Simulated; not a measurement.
Si II, 13 electrons, occupied as [Ne] 3s2 3p1. All-electron calculation, scalar-relativistic Kohn-Sham, r2SCAN, spin-polarised, spherical densities, finite nucleus; open shells are filled with parallel spins first; meta-GGA in the generalised Kohn-Sham scheme; Fermi nuclear charge, rms radius 3.1224 fm. Program: a radial shooting solver on a logarithmic mesh with Libxc functionals.

Normalised radial functions P(r) = r R(r), r in bohr:

r	2s up	3s up	3p up
0.01219	0.2811	0.0805	0.0031
0.01562	0.3421	0.0979	0.0050
0.02002	0.4102	0.1174	0.0079
0.02565	0.4823	0.1379	0.0125
0.03261	0.5501	0.1572	0.0192
0.04179	0.6082	0.1735	0.0296
0.05355	0.6392	0.1818	0.0448
0.06808	0.6245	0.1767	0.0656
0.08724	0.5401	0.1510	0.0948
0.1118	0.3639	0.0983	0.1324
0.1421	0.0952	0.0187	0.1757
0.1821	-0.2746	-0.0894	0.2240
0.2334	-0.6931	-0.2076	0.2669
0.2991	-1.0778	-0.3061	0.2909
0.3802	-1.3242	-0.3457	0.2794
0.4872	-1.3728	-0.2935	0.2157
0.6243	-1.1992	-0.1317	0.0915
0.7936	-0.8840	0.1092	-0.0798
1.017	-0.5248	0.3933	-0.2896
1.303	-0.2430	0.6385	-0.4976
1.657	-0.0899	0.7555	-0.6403
2.123	-0.0231	0.7133	-0.6819
2.721	-0.0039	0.5329	-0.5955
3.486	-0.0004	0.3076	-0.4174
4.432	0.0000	0.1343	-0.2317
5.68	0.0000	0.0387	-0.0942
7.278	0.0000	0.0070	-0.0268

2s up: eigenvalue -153.05 eV, 1 radial node at r = 0.152 bohr, <r> = 0.565 bohr, 90 % of the charge inside 0.890 bohr. 3s up: eigenvalue -19.968 eV, 2 radial nodes at r = 0.149, 0.717 bohr, <r> = 2.08 bohr, 90 % of the charge inside 3.12 bohr. 3p up: eigenvalue -12.173 eV, 1 radial node at r = 0.715 bohr, <r> = 2.44 bohr, 90 % of the charge inside 3.72 bohr.

The run behind this needed 0.12 s (wall time) on one thread (processor not recorded).
